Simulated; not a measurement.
Results of a calculation; reference values are marked as such.
All-electron atom: Ac9+ in [Hg]. Code: a radial shooting solver on a logarithmic mesh with Libxc functionals. Model: Dirac Kohn-Sham, PBE, spin-unpolarised, spherical densities, finite nucleus; Fermi nuclear charge, rms radius 5.6697 fm.

Normalised radial functions P(r) = r R(r) (large component), r in bohr:

| r | 6p1/2 |
|---|---|
| 0.0006522 | 0.0067 |
| 0.0008699 | 0.0088 |
| 0.00117 | 0.0116 |
| 0.00156 | 0.0153 |
| 0.002081 | 0.0205 |
| 0.002797 | 0.0279 |
| 0.003731 | 0.0379 |
| 0.004976 | 0.0518 |
| 0.006637 | 0.0706 |
| 0.008923 | 0.0960 |
| 0.0119 | 0.1263 |
| 0.01587 | 0.1588 |
| 0.02134 | 0.1857 |
| 0.02846 | 0.1892 |
| 0.03796 | 0.1478 |
| 0.05063 | 0.0440 |
| 0.06808 | -0.1147 |
| 0.0908 | -0.2467 |
| 0.1211 | -0.2349 |
| 0.1628 | -0.0024 |
| 0.2172 | 0.2974 |
| 0.2896 | 0.3446 |
| 0.3863 | -0.0227 |
| 0.5194 | -0.4895 |
| 0.6927 | -0.4621 |
| 0.9239 | 0.1566 |
| 1.242 | 0.8341 |
| 1.657 | 0.9409 |
| 2.21 | 0.5549 |
| 2.947 | 0.1695 |
| 3.963 | 0.0216 |
| 5.285 | 0.0010 |

6p1/2 (empty): eigenvalue -122.15 eV, 4 radial nodes at r = 0.0553, 0.163, 0.381, 0.870 bohr, <r> = 1.58 bohr, 90 % of the charge inside 2.21 bohr.

The run behind this took 0.18 s of wall time on one thread (processor not recorded).
